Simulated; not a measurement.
Results of a calculation; reference values are marked as such.
Ionisation ladder of technetium, from Tc XXIII to Tc XLIII. Each ion is in the ground configuration listed by NIST, and IE = E(next ion) - E(this ion), with E = 0 for the bare nucleus. Level of theory: Dirac Kohn-Sham, relativistic LDA (MacDonald-Vosko exchange, VWN5 correlation), spin-unpolarised, spherical densities, finite nucleus; open shells fill j = l - 1/2 first; Fermi nuclear charge, rms radius 4.4112 fm (a radial shooting solver on a logarithmic mesh with Libxc functionals).

| species | configuration | E (hartree) | IE, Delta-SCF (eV) | <r> HOMO (bohr) | IE, NIST (eV) | kind | error (eV) |
|---|---|---|---|---|---|---|---|
| Tc XXIII | [Ar] 3d3 | -3995.15961 | 1032.0 | 0.342 | 1032 | theory | 0.0 |
| Tc XXIV | [Ar] 3d2 | -3957.23312 | 1098.8 | 0.336 | 1102 | theory | -3.2 |
| Tc XXV | [Ar] 3d1 | -3916.85209 | 1167.1 | 0.331 | 1166 | theory | +1.1 |
| Tc XXVI | [Ar] | -3873.96259 | 1355.2 | 0.368 | 1354 | semi-emp. | +1.2 |
| Tc XXVII | [Ne] 3s2 3p5 | -3824.15861 | 1417.7 | 0.365 | 1412 | semi-emp. | +6.1 |
| Tc XXVIII | [Ne] 3s2 3p4 | -3772.05911 | 1480.8 | 0.361 | 1480 | semi-emp. | +1.3 |
| Tc XXIX | [Ne] 3s2 3p3 | -3717.63902 | 1544.6 | 0.358 | 1559 | semi-emp. | -14.4 |
| Tc XXX | [Ne] 3s2 3p2 | -3660.87605 | 1638.4 | 0.348 | 1638 | semi-emp. | +0.4 |
| Tc XXXI | [Ne] 3s2 3p1 | -3600.66596 | 1704.2 | 0.345 | 1689 | semi-emp. | +15.2 |
| Tc XXXII | [Ne] 3s2 | -3538.03621 | 1838.1 | 0.358 | 1838 | semi-emp. | +0.1 |
| Tc XXXIII | [Ne] 3s1 | -3470.48910 | 1897.9 | 0.355 | 1900.3 | semi-emp. | -2.3 |
| Tc XXXIV | [Ne] | -3400.74122 | 4499.1 | 0.129 | 4505 | semi-emp. | -5.9 |
| Tc XXXV | [He] 2s2 2p5 | -3235.40298 | 4680.2 | 0.127 | 4681 | semi-emp. | -0.8 |
| Tc XXXVI | [He] 2s2 2p4 | -3063.40795 | 4863.5 | 0.126 | 4874 | semi-emp. | -10.5 |
| Tc XXXVII | [He] 2s2 2p3 | -2884.67651 | 5048.7 | 0.125 | 5060 | semi-emp. | -11.3 |
| Tc XXXVIII | [He] 2s2 2p2 | -2699.13942 | 5373.4 | 0.119 | 5361 | semi-emp. | +12.4 |
| Tc XXXIX | [He] 2s2 2p1 | -2501.66938 | 5567.3 | 0.118 | 5570 | semi-emp. | -2.7 |
| Tc XL | [He] 2s2 | -2297.07585 | 5838.0 | 0.140 | 5838 | semi-emp. | 0.0 |
| Tc XLI | [He] 2s1 | -2082.53350 | 5988.8 | 0.139 | 6008.4 | theory | -19.6 |
| Tc XLII | [He] | -1862.44974 | 25011 | 0.0342 | 25004.5 | theory | +6.3 |
| Tc XLIII | 1s1 | -943.31763 | 25669 | 0.0339 | 25787.0 | theory | -118.1 |

Reference values: NIST Atomic Spectra Database (exp. = measured, semi-emp. = semi-empirical, theory = theoretical value adopted there). Errors are taken from the NIST values before rounding. The ionisation energy per charge of the ion left behind rises most, in proportion, at Tc XLII ([He]), from 146.07 to 595.50 eV. Against the entries that are not theoretical the mean signed error is 0.0 % and the largest -0.9 %. Spin polarisation and multiplet splitting are left out, so open shells lie too high by an amount that depends on their filling.

Beside tabulated values, note that spin-unpolarised runs miss the spin-polarisation part of the exchange energy of open shells.

Timing: 21 timed runs behind this needed 0.02 to 0.07 s of wall time each (median 0.04 s), on one thread (processor not recorded).
